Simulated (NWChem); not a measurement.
```
                 SMILES   formula       geometry optimised at
-  --------------------  --------  --------------------------
A  [NH2][Ga]([Cl])[NH2]  GaN2H4Cl  B3LYP/6-31G* (spherical d)
B           O=C1B(CC1)F   C3H4BFO               PBE0/def2-SVP
C                   ICI     CH2I2               PBE0/def2-SVP
D              C1CCCCC1     C6H12  B3LYP/6-31G* (spherical d)
```

**Question.** Rank by dipole moment, lowest first, as NWChem gives it at PBE0/def2-SVP; def2 core potentials past Kr. Flexible species stand in one conformer each, which need not be the lowest.

**Answer.** D (0.00 D), C (1.13 D), B (2.86 D), A (3.36 D)
